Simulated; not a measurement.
Values are calculated unless marked as measured or tabulated.
Hs VIII, configuration [Hg] 5f14 6p5 6d1 7d1 (not the ground configuration). Level of theory: Dirac Kohn-Sham, PBE, spin-unpolarised, spherical densities, finite nucleus; open shells are shared between the two j in proportion to 2j + 1; Fermi nuclear charge, rms radius 5.97 fm (estimated from 0.836 A^(1/3) + 0.57 fm) (a radial shooting solver on a logarithmic mesh with Libxc functionals).

Spin-orbit splittings of the eigenvalues, e(l+1/2) - e(l-1/2), with zeta = 2 splitting/(2l+1) and mean radii in bohr:

shell  occ.  splitting (eV)  zeta (eV)  <r> j=l-1/2  <r> j=l+1/2
2p        6            8832       5888      0.03386      0.04655
3p        6            2117       1412       0.1056       0.1282
3d       10           378.3      151.3       0.1095       0.1158
4p        6           594.1      396.1       0.2404       0.2822
4d       10           99.64      39.86       0.2741       0.2855
4f       14           28.85      8.242       0.2654       0.2708
5p        6           164.7      109.8       0.4980       0.5821
5d       10           23.81      9.525       0.6217       0.6479
5f       14           4.614      1.318       0.7786       0.7964
6p        5           33.79      22.53        1.081        1.276
6d        1           3.691      1.476        1.527        1.587
6f        0          0.5041     0.1440        2.309        2.340
7p        0           8.769      5.846        2.225        2.534
7d        1           1.143     0.4571        3.017        3.091

Cost: the run behind this needed 0.27 s of wall time on one thread (processor not recorded).
